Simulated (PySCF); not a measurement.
**Polarisability and C₆ of At (astatine, neutral)**

[Xe] 4f14 5d10 6s2 6p5, 2P determinant. Computed with PySCF 2.14 in aug-cc-pVQZ-PP with one added diffuse shell each of s, p, d, f, g type with ECP60MDF (8s8p6d4f3g, 117 functions), with a scalar-relativistic core potential. Coupled (time-dependent) response in atomic units; α is the mean over directions.

```json
{"method": "UHF", "mean α (bohr³)": "38.36", "α xx, yy, zz": "34.71, 40.18, 40.18", "C₆ (like pair)": "467.7", "S(−4)": "288.1"}
{"method": "PBE", "mean α (bohr³)": "42.01", "α xx, yy, zz": "37.60, 44.22, 44.22", "C₆ (like pair)": "519.0", "S(−4)": "385.0"}
```

S(−4) is the Cauchy moment in α(ω) = α(0) + S(−4) ω² + …

Reference α: 42 ± 4 bohr³ (recommended; Schwerdtfeger and Nagle, table of static dipole polarizabilities (2023 update)). Published C₆: 351.0 (Gould and Bucko (2016)).

Spin-orbit coupling is absent.

α(iu) at UHF:

| u (hartree) | α(iu) (bohr³) |
| --- | --- |
| 0 | 38.36 |
| 0.0500 | 37.65 |
| 0.100 | 35.75 |
| 0.200 | 30.10 |
| 0.300 | 24.35 |
| 0.500 | 15.93 |
| 0.750 | 10.12 |
| 1.00 | 7.025 |
| 1.50 | 4.073 |
| 2.00 | 2.737 |
| 3.00 | 1.530 |
| 5.00 | 0.6870 |

The components differ because the open shell of this determinant is not spherical; for a pure term their mean is the scalar polarisability.

Energies and moments cover only the electrons outside the core potential. Spin-orbit coupling, absent here, splits the open shell strongly.
